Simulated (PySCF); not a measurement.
The vertical singlet excitations below were computed for one of the candidates. Computed with PySCF, TDDFT CAM-B3LYP/def2-SVPD, vertical, gas phase, core orbitals frozen in the response. Geometries: GFN2-xTB, one conformer each.

| state | E (eV) | f | main configurations (H = HOMO, L = LUMO) |
| --- | --- | --- | --- |
| S1 | 5.35 | 0.0036 | H→L (48%), H→L+1 (27%), H→L+3 (18%) |
| S2 | 6.09 | 0.0004 | H-1→L+1 (30%), H-1→L (17%), H-1→L+2 (17%) |
| S3 | 6.35 | 0.0014 | H-1→L+3 (27%), H-2→L+1 (15%), H-2→L (11%) |
| S4 | 6.38 | 0.0026 | H-2→L+3 (38%), H-2→L (13%), H-2→L+1 (12%) |
| S5 | 7.25 | 0.047 | H→L+1 (51%), H→L (30%) |
| S6 | 7.42 | 0.0043 | H-1→L+2 (60%), H-1→L+1 (14%), H-1→L (13%) |
| S7 | 7.47 | 0.016 | H→L+2 (40%), H-2→L+2 (27%), H-2→L+1 (10%) |
| S8 | 7.59 | 0.024 | H-1→L (39%), H-1→L+1 (24%), H-1→L+3 (23%) |

Triplets computed (Tamm–Dancoff): 4.51, 5.10, 5.32 eV.

Problem. Which candidate is it? All have the formula C4H7NSi.
A. `[H]/N=C\CC#C[SiH3]`
B. `N[SiH]1C=CC=C1`
C. `N#CC1C[SiH2]C1`

Solution. A. Its S1 lies at 5.35 eV; the nearest of the others has S1 at 4.19 eV. S1 is HOMO→LUMO (48%), HOMO→LUMO+1 (27%), HOMO→LUMO+3 (18%). Löwdin shares by element: HOMO nitrogen 55%, carbon 23% or more, hydrogen 8% or more; LUMO (one of a set within 0.03 eV) carbon 33% or more, nitrogen 18%, silicon 11% (atoms not listed hold the other 38%). At the same level the other candidates give, for their lowest levels:
- `N[SiH]1C=CC=C1`: 4.19 eV (f 0.039); 4.95 eV (f 0.013); 6.01 eV (f 0.007); 6.49 eV (f 0.009); 6.60 eV (f 0.039); T1 2.54 eV; HOMO -7.81, LUMO -0.42 eV
- `N#CC1C[SiH2]C1`: 7.08 eV (f 0.007); 7.42 eV (f 0.133); 7.65 eV (f 0.013); 7.74 eV (f 0.001); 7.76 eV (f 0.002); T1 6.36 eV; HOMO -9.99, LUMO 0.52 eV

Conformer computed: `[H]/[N:1]=[CH:2]\[CH2:3][C:4]#[C:5][SiH3:6]`: N1–C2–C3–C4 1°.

Time and hardware: 3 timed runs behind this (TDDFT CAM-B3LYP/def2-SVPD; inputs of 13 atoms) took 22 to 27 s of wall time each, on one thread of Arm Neoverse V1 (where recorded). Some hosts were shared, so the times are rough.
